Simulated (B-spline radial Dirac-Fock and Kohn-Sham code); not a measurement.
# X-ray lines that fill the L1 vacancy in Ra

System: atomic radium, configuration 1s2 2s2 2p6 3s2 3p6 3d10 4s2 4p6 4d10 4f14 5s2 5p6 5d10 6s2 6p6 7s2.

These are calculated numbers from an atomic code on a B-spline grid; the model is one-electron (LDA, Dirac) transition rates at Dirac-Fock energies.

| line | multipole | energy (eV) | rate (s⁻¹) | share (%) | tabulated share (%) |
| --- | --- | --- | --- | --- | --- |
| L1-L2 | E1 | 754.7 | 4.06e+11 | 0.0137 | – |
| L1-L3 | E1 | 3794.1 | 1.29e+14 | 4.35 | 4.33 |
| L1-M2 | E1 | 14748.6 | 1.02e+15 | 34.3 | 34.4 |
| L1-M3 | E1 | 15446.9 | 9.85e+14 | 33.1 | 33.0 |
| L1-M4 | E2 | 15988.2 | 4.30e+13 | 1.45 | 1.44 |
| L1-M5 | E2 | 16130.9 | 6.41e+13 | 2.16 | 2.16 |
| L1-N2 | E1 | 18174.4 | 2.70e+14 | 9.07 | 9.12 |
| L1-N3 | E1 | 18353.6 | 2.92e+14 | 9.82 | 9.83 |
| L1-N4 | E2 | 18597.2 | 6.85e+12 | 0.231 | 0.236 |
| L1-N5 | E2 | 18630.5 | 1.10e+13 | 0.369 | 0.377 |
| L1-O2 | E1 | 19039.5 | 6.18e+13 | 2.08 | 2.07 |
| L1-O3 | E1 | 19078.5 | 6.75e+13 | 2.27 | 2.24 |
| L1-O4 | E2 | 19166.2 | 1.13e+12 | 0.0378 | – |
| L1-O5 | E2 | 19171.7 | 1.81e+12 | 0.0610 | – |
| L1-P2 | E1 | 19221.6 | 1.03e+13 | 0.345 | – |
| L1-P3 | E1 | 19227.6 | 1.06e+13 | 0.358 | – |

The listed lines hold 100.0 % of the radiative rate. The radiative width is 1.96 eV in the length form and 1.97 eV in the velocity form; the two differ because the transition energies are not eigenvalue differences of the potential that gave the orbitals. Tabulated shares: Scofield radiative rates as tabulated in xraylib 4.2.
